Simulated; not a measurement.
Reaction (redistribution): `B[SiH](C)[SiH3]` + `FC[SiH2]F` → `B[SiH2]F` + `C[SiH]([SiH3])CF`

Gas-phase electronic energies from the program, PBE0-D4/def2-TZVP geometries. CBS: MP2 limit from def2 TZ/QZ plus the TZ coupled-cluster correction, frozen cores. Functionals use def2-TZVPP. B3LYP here is the variant with VWN-RPA as its local correlation; programs differ in this. One conformer a species, not always the lowest.

`B[SiH](C)[SiH3]`:

```xyz
13

B    -0.765    0.571    1.810
Si   -0.133   -0.584    0.323
C     1.728   -0.800    0.144
Si   -0.963    0.628   -1.523
H    -1.892    0.499    2.204
H    -0.076    1.440    2.262
H    -0.819   -1.908    0.272
H     1.977   -1.319   -0.784
H     2.131   -1.381    0.976
H     2.226    0.172    0.138
H    -2.446    0.741   -1.478
H    -0.389    2.002   -1.559
H    -0.579   -0.062   -2.787
```

`FC[SiH2]F`:

Z-matrix (Å, degrees):
```
C
Si 1 1.881
F 1 1.389 2 111.3
H 1 1.097 2 109.9 3 -120.2
H 1 1.096 2 111.2 3 121.0
F 2 1.598 1 109.8 3 -69.4
H 2 1.485 1 108.3 3 172.6
H 2 1.481 1 110.8 3 50.0
```

`B[SiH2]F`:

Z-matrix (Å, degrees):
```
Si
F 1 1.607
B 1 2.000 2 113.6
H 1 1.490 2 107.3 3 -121.7
H 1 1.490 2 107.3 3 121.8
H 3 1.197 1 118.1 2 179.8
H 3 1.194 1 124.1 2 -0.2
```

`C[SiH]([SiH3])CF`:

Cartesian coordinates in Å:
```
C 1.492 1.123 0.208
Si -0.202 0.478 -0.263
Si -1.280 -0.533 1.553
C -0.046 -0.781 -1.680
F 0.684 -1.890 -1.254
H 1.964 1.630 -0.638
H 2.138 0.297 0.514
H 1.429 1.832 1.036
H -1.058 1.583 -0.790
H -0.437 -1.610 2.138
H -1.553 0.474 2.615
H -2.578 -1.126 1.126
H 0.474 -0.348 -2.543
H -1.026 -1.129 -2.022
```

```json
{"level": "PBE-D4", "ΔE (kcal/mol)": "2.8", "difference from CCSD(T)/CBS": "0.9"}
{"level": "r2SCAN-D4", "ΔE (kcal/mol)": "2.7", "difference from CCSD(T)/CBS": "0.8"}
{"level": "B3LYP-D4", "ΔE (kcal/mol)": "1.8", "difference from CCSD(T)/CBS": "-0.1"}
{"level": "B2PLYP", "ΔE (kcal/mol)": "2.0", "difference from CCSD(T)/CBS": "0.1"}
{"level": "PBE", "ΔE (kcal/mol)": "2.9", "difference from CCSD(T)/CBS": "1.0"}
{"level": "PBE0", "ΔE (kcal/mol)": "2.5", "difference from CCSD(T)/CBS": "0.6"}
{"level": "HF/def2-TZVPP", "ΔE (kcal/mol)": "0.5", "difference from CCSD(T)/CBS": "-1.4"}
{"level": "SCS-MP2/def2-TZVPP", "ΔE (kcal/mol)": "1.7", "difference from CCSD(T)/CBS": "-0.2"}
{"level": "MP2/CBS(def2)", "ΔE (kcal/mol)": "2.2", "difference from CCSD(T)/CBS": "0.3"}
{"level": "CCSD/CBS(def2)", "ΔE (kcal/mol)": "1.6", "difference from CCSD(T)/CBS": "-0.3"}
{"level": "CCSD(T)/CBS", "ΔE (kcal/mol)": "1.9", "difference from CCSD(T)/CBS": "0"}
```

Largest T1 diagnostic among the species: 0.013.

In def2-TZVPP, CCSD(T) changes the Hartree–Fock value by +1.5 kcal/mol (the triples alone add +0.3 kcal/mol) and MP2 changes it by +1.8 kcal/mol.

CCSD(T)/CBS has its own doubt, a few kJ/mol and more with outer-core shells, so smaller differences from it don't rank the levels.

Wall times of runs on species here (7 to 14 atoms): PBE-D4/def2-TZVPP single point (4 runs), 1.1 to 2.7 s each; PBE0-D4/def2-TZVPP single point (4 runs), 1.1 to 3.3 s each; B3LYP-D4/def2-TZVPP single point (4 runs), 1.6 to 5.5 s each; PBE0-D4/def2-TZVP relaxation (4 runs), 6.5 to 26 s each; CCSD(T)/def2-TZVPP single point (4 runs), 11 s to 3.3 min each; PBE0-D4/def2-TZVP vibrational analysis (3 runs), 31 s to 2.6 min each. They ran on 2 to 4 threads of various AMD EPYC, Arm Neoverse and Intel Xeon processors. The hosts were shared, so the times are rough. The program was a development build.
